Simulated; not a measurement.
# One elementary step

Start structure (C₂H₈MgO, closed shell), relaxed at PBE0-D4/def2-TZVP:

```xyz
12
angstrom
Mg 0.7854 0.6605 0.4179
O 0.9547 2.1719 -0.5369
C 0.7940 -0.9827 1.6875
H -0.7712 0.7896 -1.4889
C -1.2560 -0.1816 -1.3410
H 1.4224 2.9944 -0.6204
H 1.5762 -0.9163 2.4499
H -0.1602 -1.0886 2.2142
H 0.9588 -1.9147 1.1368
H -1.7124 -0.2563 -0.3515
H -0.5484 -1.0014 -1.4792
H -2.0433 -0.2748 -2.0884
```

The step: CH₄MgO ([CH3][Mg][OH]) + CH₄ → C₂H₆Mg ([CH3][Mg][CH3]) + H₂O (still joined by a long Mg–O bond); bonds formed: Mg1–C5, O2–H4; bonds broken: H4–C5; bonds weakened to dative contacts: Mg1–O2. Basis: def2-TZVPP and def2-QZVPP; cores frozen in the correlated methods. The outer core shell of Li, Na, Mg and K is correlated. The def2 sets are not built for correlating such inner shells, so the correlated values are less sure here. Extrapolation: Hartree–Fock as exp(−7.88 √X), correlation as X^−2.97. Energies below are by CCSD(T) at an estimated basis limit (MP2 extrapolated from triple and quadruple zeta, plus CCSD(T) − MP2 in triple zeta).

**Question.** What are the electronic barrier and the energy of the step, from the start structure to the end structure? (Judge from chemistry; the value comes from the calculation.)

**Answer.** Computed: Barrier 30.64 kcal/mol; step energy 21.97 kcal/mol (uphill); reverse barrier, their difference, 8.67 kcal/mol. Barrier and step energy count from the start structure, the reverse barrier from the end structure.

The saddle point: One imaginary mode of 892i cm⁻¹.
| pair | start (Å) | saddle (Å) | end (Å) |
| --- | --- | --- | --- |
| Mg1–C5 | 2.82 | 2.23 | 2.11 |
| O2–H4 | 2.41 | 1.14 | 0.96 |
| Mg1–O2 | 1.80 | 1.97 | 2.11 |
| H4–C5 | 1.10 | 1.55 | 3.39 |

Zero-point energy (harmonic, PBE0-D4): ZPE is 58.16 kcal/mol at the start and 55.95 kcal/mol at the saddle, so the barrier goes from 30.64 to 28.43 kcal/mol.

No T1 diagnostic of these runs exceeds 0.010.

Labels in which every atom is bracketed show which atoms are joined, not bond orders.

For scale, one of the runs: CCSD(T)/def2-TZVPP, 237 basis functions (an equivalent command: `dft run in.yaml --threads 4`). Hardware: 4 CPU threads, shared host. Wall time 120 s; peak host memory 4.9 GiB.
